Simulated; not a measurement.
Reactions of C2H9AlGe, SMILES `C[CH]([AlH2])[GeH3]`.

Isolated molecules relaxed with PBE0-D4/def2-TZVP; ΔE leaves out vibrations. CBS: MP2 limit from def2 TZ/QZ plus the TZ coupled-cluster correction, frozen cores. Functionals use def2-TZVPP. Elements past krypton have def2 core potentials. For Br, Ge, Te outer-core shells are correlated without core-valence functions, which leaves a few kJ/mol of doubt a bond. Scalar relativity is left out up to krypton. Each species was taken in one conformer, which may not be the lowest.

```json
{"reaction": "`C[CH]([AlH2])[GeH3]` + H₂Te → `[GeH3][TeH]` + `C[CH2][AlH2]`", "PBE-D4 (eV)": "-0.76", "HF/CBS(def2) (eV)": "-0.89", "ωB97X-V (eV)": "-0.73", "CCSD/CBS(def2) (eV)": "-0.72"}
{"reaction": "`C[CH]([AlH2])[GeH3]` + HBr → `[AlH2][Br]` + `C[CH2][GeH3]`", "PBE-D4 (eV)": "-1.70", "HF/CBS(def2) (eV)": "-2.05", "ωB97X-V (eV)": "-1.79", "CCSD/CBS(def2) (eV)": "-1.82"}
{"reaction": "`C[CH]([AlH2])[GeH3]` + `BN=C=O` → `O=C=[N][AlH2]` + `B[CH](C)[GeH3]`", "PBE-D4 (eV)": "-0.57", "HF/CBS(def2) (eV)": "-0.67", "ωB97X-V (eV)": "-0.64", "CCSD/CBS(def2) (eV)": "-0.68"}
{"reaction": "`C[CH]([AlH2])[GeH3]` + `BNC=C` → `B[N]([GeH3])C=C` + `C[CH2][AlH2]`", "PBE-D4 (eV)": "0.03", "HF/CBS(def2) (eV)": "-0.09", "ωB97X-V (eV)": "-0.05", "CCSD/CBS(def2) (eV)": "-0.03"}
```

**Question.** Give the CCSD(T)/CBS values in the same order. (Best estimate.)

**Answer.** Computed: -0.70, -1.78, -0.67, -0.03 eV.

Largest T1 diagnostic: 0.017, for `BN=C=O`.

Wall times of runs on species here (2 to 13 atoms): PBE-D4/def2-TZVPP single point (12 runs), 0.3 to 9.5 s each on 2 to 4 threads, plus one NVIDIA H100 GPU for one of the runs; PBE0-D4/def2-TZVP vibrational analysis (9 runs), 1.5 to 96 s each on 2 to 4 threads. They ran on various AMD EPYC and Arm Neoverse processors (where recorded). Some hosts and some GPUs were shared, so the times are rough. The program was a development build.
